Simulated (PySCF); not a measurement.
**Correlation energy of Rn⁷³⁺ (radon, charge +73)**

[Ne] 3s2 3p1, 2P determinant. Calculation: PySCF 2.14, in an even-tempered Gaussian basis (17 s from 23 bohr⁻², ratio 2.5; 12 p from 30 bohr⁻², ratio 2.5; 4 d from 110 bohr⁻², ratio 2.7; 4 f from 170 bohr⁻², ratio 2.7); scalar relativity by spin-free X2C-1e. Frozen: 1s2; 11 electrons correlated; the 17 highest virtual orbitals of each spin left out.

```
  level  correlation energy (mhartree)
   CCSD                        -534.21
    (T)                          -0.26
CCSD(T)                        -534.47
```

Diagnostics: T1 = 0.00018, D1 = 0.0008, largest double amplitude 0.022.

Spin-orbit coupling, absent here, splits the open shell strongly.

Cost of the coupled-cluster step: roughly 30 core-seconds, for 11 correlated electrons.

At this charge the one-electron X2C treatment keeps the bare 1/r₁₂, with no two-electron picture change or Breit term. The effect here is smaller than on the frozen 1s shell; and a scalar Hamiltonian misses the large spin-orbit splitting of the p shells, which matters for ns² → np² pairs.
